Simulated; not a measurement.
Reactions of C3H6O2Si, SMILES `C=COC(=O)[SiH3]`.

Program: an electronic-structure code. Geometries: PBE0-D4/def2-TZVP. ΔE: electronic, gas phase. CCSD(T)/CBS is the MP2 limit (def2-TZVPP, def2-QZVPP) plus CCSD(T) − MP2 in def2-TZVPP, frozen cores. This one scheme is used for every species. Double bonds are as drawn, so ΔE can hold a change between cis and trans. Elements past krypton have def2 core potentials. For Te outer-core shells are correlated without core-valence functions, which leaves a few kJ/mol of doubt a bond. Each species was taken in one conformer, which may not be the lowest.

```
                                                         reaction  CCSD/CBS(def2) (kcal/mol)  MP2/CBS(def2) (kcal/mol)  HF/CBS(def2) (kcal/mol)
                    `C=COC(=O)[SiH3]` + CH₄ → `C=COC(C)=O` + SiH₄                       -0.2                       0.9                     -3.3
        `C=COC(=O)[SiH3]` + `CB(C)N` → `CB(C)N[SiH3]` + `C=COC=O`                      -10.7                     -11.2                    -12.5
          `C=COC(=O)[SiH3]` + `CC=N` → `C/C=N\[SiH3]` + `C=COC=O`                       -8.2                      -9.3                    -10.7
     `C=COC(=O)[SiH3]` + `ClC[TeH]` → `[SiH3][Te]CCl` + `C=COC=O`                      -15.2                     -17.4                    -14.5
                         `C=COC(=O)[SiH3]` → `C=COC=O` + `[SiH2]`                       54.1                      59.7                     50.3
                            `C=COC(=O)[SiH3]` → `C=C1C[SiH](O)O1`                      -64.6                     -68.5                    -58.1
        `C=COC(=O)[SiH3]` + `N=CCl` → `[SiH3]/N=C/Cl` + `C=COC=O`                      -12.0                     -13.4                    -14.9
                        `C=COC(=O)[SiH3]` + H₂ → `C=COC=O` + SiH₄                       -7.0                      -4.8                    -12.2
                               `C=COC(=O)[SiH3]` → `COC#CO[SiH3]`                       35.7                      34.6                     33.2
`C=COC(=O)[SiH3]` + `C=N[SiH2]N` → `C=N[SiH2]N[SiH3]` + `C=COC=O`                      -14.5                     -14.9                    -16.8
```

Problem. Give the CCSD(T)/CBS values in the same order. (Best estimate.)

Solution. The calculation gave: 0.5, -10.2, -7.8, -15.2, 55.6, -63.4, -11.6, -5.6, 37.4, -14.0 kcal/mol.

Largest T1 diagnostic: 0.016, for `C=COC(=O)[SiH3]`.

Wall-clock times of runs on species here (2 to 15 atoms): PBE0-D4/def2-TZVPP single point (19 runs), 0.05 to 4.4 s each on 2 to 4 threads; CCSD(T)/def2-QZVPP single point (4 runs), 0.15 to 12 s each on 2 threads; MP2/def2-QZVPP single point (14 runs), 6.5 to 44 s each on 2 to 4 threads; PBE0-D4/def2-TZVP relaxation (19 runs), 0.15 to 97 s each on 2 to 4 threads; CCSD(T)/def2-TZVPP single point (19 runs), 0.1 s to 10 min each on 2 to 4 threads; PBE0-D4/def2-TZVP vibrational analysis (16 runs), 0.15 s to 4.8 min each on 2 to 4 threads. They ran on various Arm Neoverse and Intel Xeon processors (where recorded). Some hosts were shared, so the times are rough. The program was a development build.
